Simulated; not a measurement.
Basis-set series for `O=[C]1C[CH2][AlH]1`. Total charge 0; spin multiplicity 1. Geometry: relaxed with PBE0-D4/def2-TZVP.

Cartesian coordinates in Å:
```
O 1.5573 -0.9617 1.7824
C 0.8173 -0.3595 1.0627
C 0.2009 -0.8909 -0.2622
C -0.6154 0.2791 -0.8476
Al -0.1748 1.4000 0.7163
H 1.0124 -1.2389 -0.9098
H -0.4118 -1.7648 -0.0151
H -0.2249 0.6380 -1.8024
H -1.6686 0.0412 -1.0058
H -0.4924 2.8574 1.2815
```

```tsv
functional	basis	functions	energy (Eh)	HOMO (eV)	LUMO (eV)
PBE0-D4	def2-SVP	99	-434.37841	-5.95	-2.21
PBE0-D4	def2-QZVPP	448	-434.69798	-6.09	-2.32
ωB97M-V	def2-SVP	99	-434.61079	-8.09	-0.35
ωB97M-V	def2-QZVPP	448	-434.93782	-8.25	-0.56
```

Task: Give the rows for def2-TZVPP. (Estimate.)

Result: the program gave:
```
functional       basis  functions  energy (Eh)  HOMO (eV)  LUMO (eV)
   PBE0-D4  def2-TZVPP        236   -434.68003      -6.06      -2.30
   ωB97M-V  def2-TZVPP        236   -434.92063      -8.22      -0.48
```

Wall-clock times of runs on this molecule (10 atoms): PBE0-D4/def2-SVP single point, 1.8 s; PBE0-D4/def2-TZVP vibrational analysis, 4 min. They ran on 2 threads of Intel Xeon Platinum 8259CL. The hosts were shared, and the program was a development build.
